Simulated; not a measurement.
A set of 12 reactions (substitution), with CCSD(T)/CBS values in kJ/mol:

```tsv
reaction	ΔE
`O[CH2][GaH2]` + `NC=C=O` → `O=C=CNCO` + `[GaH3]`	21.1
`C=CC[O][AlH2]` + `C#CCO` → `C#CCOC=C` + `C[O][AlH2]`	28.6
`C[SiH2][Al]1[CH2][SiH2]1` + `[O]=[V]([OH])([OH])[OH]` → `C[O][V](=[O])([OH])[OH]` + `[SiH3][Al]1[CH2][SiH2]1`	86.3
`C#C[SiH]1CS1` + H₂Se → `C#C[SeH]` + `C1[SiH2]S1`	81.7
`O[CH2][GaH2]` + `N=CF` → `OC/N=C\F` + `[GaH3]`	9.2
`CN(C)CCCN` + NH₃ → `NCCN` + `CN(C)C`	42.4
`B[SiH](F)CC` + `O[SiH3]` → `CCO[SiH3]` + `B[SiH2]F`	78.4
`C#CC(F)CCl` + `[SiH3][SeH]` → `C#C[Se][SiH3]` + `FCCCl`	9.1
`CO[Si](F)(Cl)Cl` + `S=CS` → `CSC=S` + `O[Si](F)(Cl)Cl`	-50.3
`NC1=C(CCl)[SiH2]1` + HI → `ClCI` + `NC1=C[SiH2]1`	37.5
`CN=C=[Se]` + `C[O][SnH2][SeH]` → `C[O][SnH2][Se]C` + `N=C=[Se]`	-4.9
`CC[O][Ti]([F])([F])[F]` + `BN[SiH2]Cl` → `BN(CC)[SiH2]Cl` + `[OH][Ti]([F])([F])[F]`	3.4
```

Calculated with an electronic-structure code (gas phase, PBE0-D4/def2-TZVP geometries, no zero-point term in ΔE). CCSD(T)/CBS is the MP2 limit (def2-TZVPP, def2-QZVPP) plus CCSD(T) − MP2 in def2-TZVPP, frozen cores. This one scheme is used for every species. DFT in def2-TZVPP. B3LYP here is the variant with VWN-RPA as its local correlation; programs differ in this. def2 core potentials past Kr. For Ga, I, Se, Sn, Ti, V outer-core shells are correlated without core-valence functions, which leaves a few kJ/mol of doubt a bond. Scalar relativity is left out up to krypton. Each species was taken in one conformer, which may not be the lowest.

(1) Give the mean, mean absolute and largest difference (level minus CCSD(T)/CBS, kJ/mol) for: r2SCAN-D4, B3LYP-D4, ωB97X-V, B2PLYP, r2SCAN, B3LYP, HF/def2-TZVPP, MP2/def2-TZVPP, CCSD/def2-TZVPP, CCSD(T)/def2-TZVPP, HF/def2-QZVPP, MP2/def2-QZVPP, SCS-MP2/def2-QZVPP, MP2/CBS(def2). (Best estimate.)

The largest T1 diagnostic in the set is 0.032, for `[O]=[V]([OH])([OH])[OH]` (customary mark 0.02).

CCSD(T)/CBS is a level of theory with its own doubt, and the functionals carry their triple-zeta basis error, so these figures describe this set and don't rank the functionals.

## Answers

(1) Computed: 
| level | mean | mean absolute | largest |
| --- | --- | --- | --- |
| r2SCAN-D4 | -2.1 | 4.0 | -10.5 |
| B3LYP-D4 | -1.9 | 5.5 | -8.2 |
| ωB97X-V | -1.7 | 5.7 | -9.3 |
| B2PLYP | -2.0 | 5.4 | 9.7 |
| r2SCAN | -2.4 | 4.4 | -10.5 |
| B3LYP | -2.5 | 7.7 | -17.2 |
| HF/def2-TZVPP | -0.8 | 12.5 | 29.0 |
| MP2/def2-TZVPP | -0.7 | 2.6 | -5.0 |
| CCSD/def2-TZVPP | 0.1 | 3.7 | 7.4 |
| CCSD(T)/def2-TZVPP | -0.6 | 2.9 | 5.9 |
| HF/def2-QZVPP | -1.2 | 12.6 | 29.0 |
| MP2/def2-QZVPP | -0.4 | 2.2 | -5.5 |
| SCS-MP2/def2-QZVPP | -1.4 | 2.3 | -4.7 |
| MP2/CBS(def2) | 0.0 | 3.0 | -7.4 |

Wall times of runs on species here (2 to 21 atoms): PBE0-D4/def2-TZVPP single point (46 runs), 0.35 to 16 s each on 2 to 4 threads, plus one NVIDIA H100 GPU for 5 of the runs; wB97X-V/def2-TZVPP single point (46 runs), 0.9 to 36 s each on 2 to 4 threads, plus one NVIDIA H100 GPU for 5 of the runs; MP2/def2-QZVPP single point (38 runs), 4.2 to 87 s each on 2 to 4 threads, plus one NVIDIA H100 GPU for 5 of the runs; PBE0-D4/def2-TZVP vibrational analysis (36 runs), 3.6 s to 11 min each on 2 to 4 threads, plus one NVIDIA H100 GPU for 2 of the runs. They ran on various AMD EPYC, Arm Neoverse and Intel Xeon processors (where recorded). Some hosts and some GPUs were shared, so the times are rough. The program was a development build.
